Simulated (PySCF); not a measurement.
A homologous series of growing length: n-germane amino/cyano. Isolated molecules, 0 K electronic values unless said otherwise. One relaxed conformer stands for each flexible species; it need not be the lowest. Strings in code marks are SMILES.

The numbers are results of PBE0-D4/def2-TZVP // PBE0-D3(BJ)/def2-SVP (PySCF), not measurements. All candidates: neutral, multiplicity 1. Excitations are Tamm–Dancoff values on a coarser integration grid. The basis has no diffuse functions, so Rydberg states are missing or too high.

```yaml
S1 excitation (TDA): 5.54 eV
LUMO: -1.01 eV
HOMO: -7.52 eV
```

### Question
Which member has these values?
A. `N#[C][GeH2][NH2]`
B. `N#[C][GeH2][GeH2][GeH2][GeH2][NH2]`
C. `N#[C][GeH2][GeH2][NH2]`
D. `N#[C][GeH2][GeH2][GeH2][NH2]`

### Answer
B, `N#[C][GeH2][GeH2][GeH2][GeH2][NH2]`. The others give `N#[C][GeH2][GeH2][GeH2][NH2]`: 5.65 eV, -0.81 eV, -7.64 eV; `N#[C][GeH2][NH2]`: 6.00 eV, -0.66 eV, -8.05 eV; `N#[C][GeH2][GeH2][NH2]`: 5.79 eV, -0.58 eV, -7.74 eV
